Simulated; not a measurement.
Q: The francium ion Fr4+, 83 electrons, occupied as [Hg] 6p3 (the NIST ground configuration). All-electron calculation, scalar-relativistic Kohn-Sham, LDA (Slater exchange, VWN5 correlation), spin-polarised, spherical densities, finite nucleus; open shells are filled with parallel spins first (spin-orbit coupling, left out, can overturn this in heavy ions); Fermi nuclear charge, rms radius 5.6951 fm. Program: a radial shooting solver on a logarithmic mesh with Libxc functionals. Some entries of the table are withheld. Estimate them.

| orbital | occ. | eigenvalue (Ry) | <1/r> (bohr^-1) | <r^2> (bohr^2) |
|---|---|---|---|---|
| 1s up | 1 | -7443.461 | 111.2 | 0.0003060 |
| 1s down | 1 | -7443.453 | 111.2 | 0.0003060 |
| 2s up | 1 | -1364.431 | 26.19 | 0.004605 |
| 2s down | 1 | -1364.427 | 26.19 | 0.004605 |
| 2p up | 3 | -1154.923 | 22.50 | 0.004007 |
| 2p down | 3 | -1154.917 | 22.50 | 0.004007 |
| 3s up | 1 | -338.8281 | 9.689 | 0.02953 |
| 3s down | 1 | -338.8232 | 9.689 | 0.02953 |
| 3p up | 3 | -279.7533 | 8.635 | 0.03105 |
| 3p down | 3 | -279.7479 | 8.635 | 0.03105 |
| 3d up | 5 | -223.8121 | 8.063 | 0.02576 |
| 3d down | 5 | -223.8070 | 8.063 | 0.02576 |
| 4s up | 1 | -84.18772 | 4.207 | 0.1386 |
| 4s down | 1 | -84.18000 | 4.207 | 0.1386 |
| 4p up | 3 | -64.83661 | 3.746 | 0.1600 |
| 4p down | 3 | -64.82828 | 3.746 | 0.1600 |
| 4d up | 5 | -43.81666 | 3.380 | 0.1766 |
| 4d down | 5 | -43.80758 | 3.380 | 0.1766 |
| 4f up | 7 | -20.98224 | 3.020 | 0.1863 |
| 4f down | 7 | -20.97262 | 3.020 | 0.1862 |
| 5s up | 1 | -19.28531 | 1.846 | 0.6276 |
| 5s down | 1 | -19.26489 | 1.846 | 0.6272 |
| 5p up | 3 | -13.53864 | 1.593 | 0.8052 |
| 5p down | 3 | -13.51518 | 1.594 | 0.8030 |
| 5d up | 5 | -7.21143 | 1.278 | 1.207 |
| 5d down | 5 | -7.16856 | 1.284 | 1.192 |
| 6s up | 1 | (1) | 0.7732 | 3.147 |
| 6s down | 1 | (2) | 0.7809 | 3.114 |
| 6p up | 3 | -3.57471 | (3) | 4.462 |
| 6p down | 0 | -3.40383 | (4) | 4.501 |

A: 
(1) 6s up eigenvalue (Ry): -4.93942
(2) 6s down eigenvalue (Ry): -4.78679
(3) 6p up <1/r> (bohr^-1): 0.6397
(4) 6p down <1/r> (bohr^-1): 0.6399

Timing: the calculation behind this took 0.3 s of wall time on one thread (processor not recorded).
